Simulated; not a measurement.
Reaction (ligand exchange at a Zn–C bond): `[ZnH][C]1=C[SiH2]1` + CH₃NH₂ → `C[NH][ZnH]` + `C1=C[SiH2]1`

Program: an electronic-structure code. Geometries: PBE0-D4/def2-TZVP. ΔE: electronic, gas phase. CCSD(T)/CBS adds triple-zeta CCSD(T) − MP2 to the extrapolated MP2 energy (def2 sets, frozen cores). Functionals use def2-TZVPP. B3LYP here is the variant with VWN-RPA as its local correlation; programs differ in this. Scalar relativity is left out up to krypton.

`[ZnH][C]1=C[SiH2]1`:

Cartesian coordinates in Å:
```
Zn 1.603 0.957 1.279
C 0.171 0.120 0.328
C -1.013 -0.480 0.487
Si -0.593 -0.429 -1.257
H 2.788 1.640 1.979
H -1.640 -0.724 1.338
H -1.223 0.544 -2.181
H -0.094 -1.628 -1.972
```

CH₃NH₂:

Z-matrix (Å, degrees):
```
C
N 1 1.453
H 1 1.092 2 109.4
H 1 1.100 2 115.4 3 -121.6
H 1 1.092 2 109.4 3 116.8
H 2 1.012 1 110.6 3 62.6
H 2 1.012 1 110.6 3 -179.3
```

`C[NH][ZnH]`:

```xyz
8

C    -0.903    0.481   -0.365
N     0.274    0.261    0.442
Zn    1.468   -1.094    0.339
H    -0.864    1.427   -0.924
H    -1.014   -0.313   -1.108
H    -1.829    0.488    0.225
H     0.396    0.983    1.134
H     2.473   -2.233    0.255
```

`C1=C[SiH2]1`:

```xyz
7

C     0.324   -0.192   -0.924
C     0.915   -0.299    0.263
Si   -0.781    0.309    0.417
H     0.606   -0.377   -1.953
H     1.888   -0.610    0.621
H    -1.072    1.736    0.691
H    -1.880   -0.567    0.886
```

```
             level  ΔE (kcal/mol)  difference from CCSD(T)/CBS
            PBE-D4            1.6                          0.6
         r2SCAN-D4            1.0                          0.0
           PBE0-D4            1.9                          0.9
          B3LYP-D4            1.0                          0.0
           ωB97X-V            0.6                         -0.4
           ωB97M-V            1.1                          0.1
            B2PLYP            0.8                         -0.2
               PBE            1.4                          0.4
            r2SCAN            1.0                          0.0
              PBE0            1.8                          0.8
             B3LYP            0.7                         -0.3
     HF/def2-TZVPP            1.2                          0.2
    MP2/def2-TZVPP            1.7                          0.7
SCS-MP2/def2-TZVPP            1.2                          0.2
   CCSD/def2-TZVPP            1.2                          0.2
CCSD(T)/def2-TZVPP            1.6                          0.6
     HF/def2-QZVPP            0.8                         -0.2
    MP2/def2-QZVPP            1.2                          0.2
SCS-MP2/def2-QZVPP            0.8                         -0.2
      HF/CBS(def2)            0.7                         -0.3
     MP2/CBS(def2)            1.1                          0.1
    CCSD/CBS(def2)            0.7                         -0.3
       CCSD(T)/CBS            1.0                            0
```

Largest T1 diagnostic among the species: 0.015.

CCSD(T)/CBS has its own doubt, a few kJ/mol, so smaller differences from it don't rank the levels.

Wall times of runs on species here (7 to 8 atoms): PBE-D4/def2-TZVPP single point (4 runs), 1.1 to 2.4 s each on 2 to 4 threads; r2SCAN-D4/def2-TZVPP single point (4 runs), 2.1 to 4.4 s each on 2 to 4 threads; B97M-V/def2-TZVPP single point (3 runs), 3.6 to 9.5 s each on 2 threads; wB97M-V/def2-TZVPP single point (4 runs), 4.1 to 11 s each on 2 to 4 threads; MP2/def2-QZVPP single point (2 runs), 4.9 to 14 s each on 2 threads; PBE0-D4/def2-TZVP vibrational analysis (3 runs), 25 to 59 s each on 2 threads. They ran on various Arm Neoverse and Intel Xeon processors (where recorded). Some hosts were shared with other jobs. The program was a development build.
